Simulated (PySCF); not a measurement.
UHF on Fm⁺ (fermium, charge +1)

Configuration: [Rn] 5f12 7s1, one real determinant. Calculation: PySCF 2.14, in cc-pVTZ-X2C (11s10p8d6f3g1h, 161 functions); the spin-free X2C one-electron Hamiltonian (Gaussian nucleus).

- Total energy: -34717.866165 hartree
- One-electron energy: -47004.9453 hartree
- Hartree (Coulomb) energy: 12848.0204 hartree
- Exchange energy: -560.9413 hartree
- ⟨S²⟩: 3.7526
- ⟨L²⟩: 24.045
- Sum of ⟨r⟩: 53.96 bohr
- Sum of ⟨r²⟩: 67.83 bohr²
- Traceless quadrupole moment −½Σ⟨3z² − r²⟩ along its main axis: 0.0961 e·bohr²
- Langevin diamagnetic susceptibility: -53.7 ×10⁻⁶ cm³/mol

```csv
shell,electrons,mean orbital energy (eV),spread (eV),"rms radius, mean of both spins (bohr)"
1s α,1,-142694.8,0,0.0134
1s β,1,-142694.7,0,0.0134
2s α,1,-27758.1,0,0.0543
2s β,1,-27758.0,0,0.0543
2p α,3,-22589.7,0.114,0.0524
2p β,3,-22589.7,0.102,0.0524
3s α,1,-7290.1,0,0.139
3s β,1,-7289.5,0,0.139
3p α,3,-5861.7,0.533,0.146
3p β,3,-5861.0,0.240,0.146
3d α,5,-4662.4,0.531,0.135
3d β,5,-4661.7,0.323,0.135
4s α,1,-1997.8,0,0.297
4s β,1,-1997.5,0,0.297
4p α,3,-1524.1,0.780,0.322
4p β,3,-1523.8,0.653,0.322
4d α,5,-1064.5,0.872,0.337
4d β,5,-1064.2,0.596,0.337
4f α,7,-614.12,0.980,0.328
4f β,7,-613.26,1.895,0.328
5s α,1,-481.11,0,0.605
5s β,1,-479.07,0,0.605
5p α,3,-326.87,1.629,0.681
5p β,3,-324.14,0.335,0.681
5d α,5,-166.29,2.022,0.798
5d β,5,-162.22,2.095,0.798
6s α,1,-78.930,0,1.35
6s β,1,-76.743,0,1.35
6p α,3,-39.335,1.090,1.70
6p β,3,-37.838,0.358,1.70
5f α,7,-20.085,2.033,1.21
5f β,5,-18.270,1.750,1.21
7s α,1,-11.573,0,3.94
```

⟨L²⟩ = 24.05 against 30 for a pure H term, so this real determinant mixes terms. Spin-orbit coupling, absent here, splits the open shell strongly.

Densities and radii are taken from the X2C orbitals without a picture-change correction, which distorts them close to the nucleus.

Spin-orbit constants ζ (cm⁻¹) from the X2C one-electron operator on these orbitals: bare nucleus, nucleus screened by l(l+1)(2l+1)/3 electrons, and screened by the Breit-Pauli mean field of the electrons.

| shell | bare | screened nucleus | mean field |
| --- | --- | --- | --- |
| 2p | 26830000 | 26290000 | n/a |
| 3p | 6400000 | 6272000 | n/a |
| 3d | 932900 | 839600 | n/a |
| 4p | 1742000 | 1707000 | n/a |
| 4d | 237400 | 213700 | n/a |
| 4f | 58380 | 42030 | n/a |
| 5p | 429300 | 420700 | n/a |
| 5d | 48970 | 44080 | n/a |
| 5f | 6488 | 4671 | n/a |
| 6p | 65650 | 64330 | n/a |

To first order the Landé constant is A = -1557 cm⁻¹, so the lowest level has J = 13/2 and lies 1.45 eV below the centre of the term. This holds in LS coupling only.

The PySCF run behind this took 83 s of wall time on one thread of Arm Neoverse V2. The host was shared with other jobs. Work shared with other runs, such as the integrals, isn't counted.
